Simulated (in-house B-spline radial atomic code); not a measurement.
The outermost shell (largest non-relativistic mean radius) with and without relativity; Dirac values are averaged over j. Computed with a B-spline radial code for spherical atoms: non-relativistic Hartree-Fock and Dirac-Hartree-Fock, averages of the configuration (point nuclei without relativity, finite nuclei with it).

For ions that NIST doesn't list, the configuration is carried over from the isoelectronic series.

```
 ion           configuration  outermost shell  radius non-relativistic (bohr)  radius Dirac (bohr)  radius change (%)  level non-relativistic (eV)  level Dirac (eV)  spin-orbit splitting (eV)
Be3+                     1s1               1s                           0.375              0.37489          -0.028402                     -217.691           -217.74                          -
Si3+                [Ne] 3s1               3s                          1.8702               1.8661           -0.21648                      -44.666           -44.759                          -
 V3+                [Ar] 3d2                ?                               ?                    ?                  ?                            ?                 ?                          ?
Pr3+                [Xe] 4f2               5p                          1.7176               1.6889            -1.6685                      -52.224           -52.953                     3.3279
Ac3+  [Xe] 4f14 5d10 6s2 6p6                ?                               ?                    ?                  ?                            ?                 ?                          ?
Ds3+       [Rn] 5f14 6d5 7s2               7s                          2.7759               2.2639            -18.444                      -31.343           -39.754                          -
Mc3+      [Rn] 5f14 6d10 7s2               7s                          2.5488                1.974            -22.551                      -34.302           -47.188                          -
```

(1) Fill in the row of V3+.

(2) Fill in the row of Ac3+.

## Answers

(1) outermost shell: 3d; radius non-relativistic (bohr): 1.1635; radius Dirac (bohr): 1.168; radius change (%): 0.39192; level non-relativistic (eV): -46.080; level Dirac (eV): -45.83; spin-orbit splitting (eV): 0.072111.

(2) outermost shell: 6p; radius non-relativistic (bohr): 1.9921; radius Dirac (bohr): 1.9205; radius change (%): -3.5924; level non-relativistic (eV): -45.547; level Dirac (eV): -46.936; spin-orbit splitting (eV): 7.7046.

Time and hardware: 14 timed runs behind this needed 0.01 to 2.4 s of wall time each (median 0.16 s), on one thread (processor not recorded).
